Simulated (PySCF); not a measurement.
Series: closo-carboranes with the two carbons farthest apart. All species are isolated molecules in the gas phase. Each species was relaxed from one start; no search for lower structures was made at this level.

Level of theory: CAM-B3LYP-D3(BJ)/def2-SVP // PBE0-D3(BJ)/def2-SVP (PySCF). All candidates: neutral, multiplicity 1. Delta-SCF ions had no search for a lower state. Excitations are Tamm–Dancoff values on a coarser integration grid. The basis has no diffuse functions, so Rydberg states are missing or too high.

```json
{
  "HOMO": "-10.05 eV",
  "vertical ionisation energy (Delta-SCF)": "10.98 eV",
  "S1 excitation (TDA)": "6.35 eV"
}
```

### Question
Which member has these values?
A) closo-1,10-C2B8H10
B) closo-1,5-C2B3H5
C) closo-1,12-C2B10H12

### Answer
B, closo-1,5-C2B3H5. The others give closo-1,12-C2B10H12: -10.29 eV, 10.86 eV, 7.87 eV; closo-1,10-C2B8H10: -10.08 eV, 10.73 eV, 6.56 eV
